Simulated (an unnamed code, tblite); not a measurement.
Removing and adding an electron: cis-TiF2(malonaldehydate)2 (C6H6F2O4Ti). Charge 0, multiplicity 1. Geometry: PBE-D4/def2-SVP. The unnamed code, gas phase; energy differences of separate SCF runs; the oxidised species was run as a doublet alone; the reduced species was run as a doublet alone.

```csv
atom,x (Å),y (Å),z (Å)
Ti1,0.8794,-1.1973,-0.3642
F2,2.0216,-2.0749,0.6417
F3,1.0071,-2.0486,-1.8956
O4,0.4767,0.1050,1.2628
C5,0.7923,1.3182,1.4237
C6,1.6093,2.0784,0.5521
C7,2.2310,1.4821,-0.5468
O8,2.0802,0.2636,-0.9188
H9,0.4058,1.8178,2.3456
H10,1.8219,3.1292,0.7881
H11,2.9382,2.0834,-1.1616
O12,-0.6906,-2.1554,0.3435
C13,-1.9403,-1.8777,0.4267
C14,-2.5672,-0.7740,-0.1553
C15,-1.8448,0.1147,-0.9879
O16,-0.6018,0.0650,-1.2112
H17,-2.5530,-2.6079,1.0020
H18,-3.6498,-0.6405,-0.0311
H19,-2.4160,0.9186,-1.5136
```

The xTB rows come from tblite. HOMO above LUMO, or a gap near zero within one spin, warns that the state may not be the lowest or that an electron is smeared out.

| level | −HOMO (eV) | vertical IE (eV) | −LUMO (eV) | vertical EA (eV) | HOMO–LUMO gap (eV) | IE − EA (eV) | remarks |
| --- | --- | --- | --- | --- | --- | --- | --- |
| GFN1-xTB | 12.36 | 14.82 | 9.65 | 7.10 | 2.71 | 7.72 | – |
| GFN2-xTB | 11.38 | 13.80 | 8.64 | 6.17 | 2.74 | 7.63 | – |
| PBE-D4/def2-SVP | 6.27 | 8.71 | 3.53 | 1.11 | 2.74 | 7.60 | HOMO above zero (-1 doublet), gap within one spin near zero (+1 doublet) |
| PBE0-D4/def2-SVP | 7.44 | 9.10 | 2.81 | 1.23 | 4.63 | 7.87 | HOMO above zero (-1 doublet) |

   A HOMO above zero means that the electron is unbound at that level or that self-interaction error raises the level; the energy of removing that electron tells which. Raw xTB energy differences between charge states are shifted by several eV; the methods need an empirical correction for them. Sets without diffuse functions give affinities that are too small.

Wall time of the runs with 19 atoms in the input: PBE-D4/def2-SVP single point in the unnamed code (3 runs), 6 to 14 s each on 4 threads; PBE0-D4/def2-SVP single point in the unnamed code (3 runs), 9.5 to 39 s each on 4 threads. They ran on Arm Neoverse V1. The times give a sense of scale, and aren't a controlled comparison. The hosts were shared, and the unnamed code was a development build.
